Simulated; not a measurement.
Ac3+, 86 electrons, occupied as [Rn]. Calculated with a radial shooting solver on a logarithmic mesh with Libxc functionals: non-relativistic Kohn-Sham, PBE, spin-polarised, spherical densities, point nucleus; relativity is left out, which matters for an element this heavy.

Normalised radial functions P(r) = r R(r), r in bohr:

| r | 5d | 6s |
|---|---|---|
| 0.00213 | 0.0001 | 0.0522 |
| 0.002864 | 0.0002 | 0.0655 |
| 0.003851 | 0.0005 | 0.0799 |
| 0.005177 | 0.0011 | 0.0938 |
| 0.00696 | 0.0025 | 0.1040 |
| 0.009358 | 0.0057 | 0.1053 |
| 0.01258 | 0.0127 | 0.0903 |
| 0.01692 | 0.0272 | 0.0517 |
| 0.02274 | 0.0558 | -0.0136 |
| 0.03033 | 0.1061 | -0.0933 |
| 0.04078 | 0.1901 | -0.1602 |
| 0.05483 | 0.3055 | -0.1590 |
| 0.07372 | 0.4199 | -0.0477 |
| 0.09911 | 0.4499 | 0.1380 |
| 0.1333 | 0.2825 | 0.2424 |
| 0.1792 | -0.1152 | 0.0976 |
| 0.2409 | -0.5464 | -0.2198 |
| 0.3238 | -0.6200 | -0.3247 |
| 0.4354 | -0.1133 | 0.0243 |
| 0.5854 | 0.6843 | 0.4571 |
| 0.787 | 1.1741 | 0.3557 |
| 1.05 | 1.0623 | -0.2746 |
| 1.411 | 0.6057 | -0.8354 |
| 1.897 | 0.2204 | -0.8485 |
| 2.551 | 0.0474 | -0.4776 |
| 3.43 | 0.0053 | -0.1526 |
| 4.611 | 0.0002 | -0.0253 |
| 6.2 | 0.0000 | -0.0018 |

5d: eigenvalue -108.89 eV, 2 radial nodes at r = 0.166, 0.455 bohr, <r> = 0.950 bohr, 90 % of the charge inside 1.38 bohr. 6s: eigenvalue -53.119 eV, 5 radial nodes at r = 0.0216, 0.0799, 0.197, 0.429, 0.938 bohr, <r> = 1.78 bohr, 90 % of the charge inside 2.51 bohr.

The run behind this took 0.34 s (wall time) on one thread (processor not recorded).
